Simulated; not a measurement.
Results of a calculation; reference values are marked as such.
Fr+, configuration [Rn].

Code: a radial shooting solver on a logarithmic mesh with Libxc functionals. Model: non-relativistic Kohn-Sham, LDA (Slater exchange, Perdew-Wang correlation), spin-polarised, spherical densities, point nucleus; relativity is left out, which matters for an element this heavy.

Energy parts (hartree):
| part | energy |
|---|---|
| total | -22470.1479 |
| kinetic | 22463.4478 |
| electron-nucleus | -53366.6890 |
| Hartree | 8821.7306 |
| exchange-correlation | -388.6372 |

Orbitals (lengths in bohr, moments of r in powers of bohr; r(max) is where P^2 peaks):
| orbital | occ. | eigenvalue (hartree) | r(max) | <1/r> |
|---|---|---|---|---|
| 1s | 2 | -3283.444 | 0.01155 | 86.40 |
| 2s | 2 | -561.9106 | 0.06260 | 20.43 |
| 2p | 6 | -542.5944 | 0.04846 | 20.48 |
| 3s | 2 | -138.1397 | 0.1699 | 7.996 |
| 3p | 6 | -128.7872 | 0.1593 | 7.960 |
| 3d | 10 | -111.2653 | 0.1245 | 7.906 |
| 4s | 2 | -33.04093 | 0.3736 | 3.572 |
| 4p | 6 | -28.82805 | 0.3710 | 3.493 |
| 4d | 10 | -20.99238 | 0.3597 | 3.332 |
| 4f | 14 | -10.23056 | 0.3099 | 3.064 |
| 5s | 2 | -6.68916 | 0.7874 | 1.603 |
| 5p | 6 | -5.15289 | 0.8184 | 1.507 |
| 5d | 10 | -2.54049 | 0.9037 | 1.284 |
| 6s | 2 | -1.02030 | 1.771 | 0.6490 |
| 6p | 6 | -0.64284 | 1.992 | 0.5561 |

The highest occupied level is 6p at -17.492 eV. Virial ratio -V/T = 2.00030. The electron density at the nucleus is 4.737e+05 e/bohr^3.

The run behind this took 0.21 s of wall time on one thread (processor not recorded).
